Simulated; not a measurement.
Reactions of `[SiH3]C[O][ZnH]`.

Gas-phase electronic energies from the program, PBE0-D4/def2-TZVP geometries. CCSD(T)/CBS adds triple-zeta CCSD(T) − MP2 to the extrapolated MP2 energy (def2 sets, frozen cores). This one scheme is used for every species, atoms too. DFT in def2-TZVPP. No spin–orbit coupling; open shells (•) take unrestricted orbitals. Spin–orbit coupling would lower the free atoms: a little for C, O, Si. Bonds to As, Se, Zn are less sure, by a few kJ/mol each and by 10 to 20 or more in all where they break to atoms, as the def2 sets lack core-valence functions. Scalar relativity is left out up to krypton. Each species was taken in one conformer, which may not be the lowest.

```csv
reaction,r2SCAN-D4 (kcal/mol),CCSD/CBS(def2) (kcal/mol)
`[SiH3]C[O][ZnH]` → `O[SiH2][CH2][ZnH]`,-39.5,-41.0
`[SiH3]C[O][ZnH]` + `O[CH2][ZnH]` → `[SiH3]O[CH2][ZnH]` + `C[O][ZnH]`,-24.6,-27.1
`[SiH3]C[O][ZnH]` → C• + 6 H• + O• + Si• + Zn (atom),726.3,712.9
`[SiH3]C[O][ZnH]` + `CO[AsH2]` → `CO[AsH][SiH3]` + `C[O][ZnH]`,-6.9,-7.3
`[SiH3]C[O][ZnH]` + `COC=O` → `C[O][ZnH]` + `O=COC[SiH3]`,2.2,1.5
`[SiH3]C[O][ZnH]` + `FB[SiH2]Cl` → `Cl[SiH2][ZnH]` + `FBOC[SiH3]`,-37.4,-37.8
`[SiH3]C[O][ZnH]` + `[SiH3]C[SeH]` → `[SiH3]C[Se][SiH3]` + `C[O][ZnH]`,-16.5,-17.6
`[SiH3]C[O][ZnH]` + `OBCl` → `[SiH3]OBCl` + `C[O][ZnH]`,-21.9,-24.4
`[SiH3]C[O][ZnH]` + `CCCCN` → `CC[CH2][ZnH]` + `NCOC[SiH3]`,20.0,20.9
```

Problem. Give the CCSD(T)/CBS values in the same order. (Estimate.)

Solution. The calculation gave: -40.8, -26.1, 722.7, -7.0, 1.8, -37.2, -17.3, -23.4, 20.8 kcal/mol.

Largest T1 diagnostic: 0.017, for Zn (atom).

Wall times of runs on species here (5 to 16 atoms): PBE0-D4/def2-TZVPP single point (19 runs), 0.95 to 8 s each; PBE0-D4/def2-TZVP vibrational analysis (11 runs), 42 s to 13 min each. They ran on 2 to 4 threads of various AMD EPYC, Arm Neoverse and Intel Xeon processors (where recorded). Some hosts were shared, so the times are rough. The program was a development build.
